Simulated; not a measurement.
Results of a calculation; reference values are marked as such.
U+, 91 electrons, occupied as [Rn] 5f3 7s2. Level of theory: Dirac Kohn-Sham, PBEsol, spin-unpolarised, spherical densities, finite nucleus; open shells are shared between the two j in proportion to 2j + 1; Fermi nuclear charge, rms radius 5.8571 fm (a radial shooting solver on a logarithmic mesh with Libxc functionals).

Normalised radial functions P(r) = r R(r) (large component), r in bohr:

```
   r/bohr * 5d5/2, o 6s1/2, + 7s1/2 (the largest magnitude, 1.23, reaches the edge; | marks zero, & curves that meet)
 0.001416                             *+o
 0.001934                             *+o
 0.002663                             *+o
 0.003638                             *+ o
  0.00501                             *+ o
 0.006845                             *+ o
 0.009426                             *+o
  0.01298                             &o
  0.01773                            o+*
  0.02442                          o +| *
  0.03336                         o + |  *
  0.04595                         o  +|     *
  0.06277                             &        *
  0.08644                             | +  o     *
   0.1181                             | +   o *
   0.1626                            *&
    0.224                 *   o    +  |
    0.306               *       o   + |
   0.4214                           * |  +   o
   0.5756                             |   +       o    *
   0.7927                            &|                          *
    1.083           o          +      |                    *
    1.491        o                +   |         *
    2.038                o            |  * +
    2.806                         o   *           +
    3.864                            o*            +
    5.279                             &      +
     7.27                             & +
    9.932                             &
```

5d5/2: eigenvalue -102.60 eV, 2 radial nodes at r = 0.159, 0.433 bohr, <r> = 0.897 bohr, 90 % of the charge inside 1.31 bohr. 6s1/2: eigenvalue -54.991 eV, 5 radial nodes at r = 0.0154, 0.0634, 0.163, 0.359, 0.781 bohr, <r> = 1.47 bohr, 90 % of the charge inside 2.09 bohr. 7s1/2: eigenvalue -9.951 eV, 6 radial nodes at r = 0.0154, 0.0634, 0.163, 0.357, 0.759, 1.74 bohr, <r> = 3.68 bohr, 90 % of the charge inside 5.26 bohr.

Cost: the run behind this took 0.21 s (wall time) on one thread (processor not recorded).
